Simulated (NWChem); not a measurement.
```csv
,SMILES,formula,geometry optimised at
A,[NH2][Mg][O][SiH3],MgSiNH5O,PBE0/def2-SVP
B,[F][Be][O][SiH3],BeSiH3OF,PBE0/def2-SVP
C,[F][Zn][O][SiH3],ZnSiH3OF,PBE0/def2-SVP
D,O([Te]F)[SiH3],SiH3TeOF,PBE0/def2-SVP
```

Q: Rank by vertical ionisation energy (ΔSCF), lowest first, as NWChem gives it at CAM-B3LYP/def2-SVP; def2 core potentials past Kr. Flexible species stand in one conformer each, which need not be the lowest.

A: D (8.80 eV), A (9.05 eV), C (10.79 eV), B (11.51 eV)
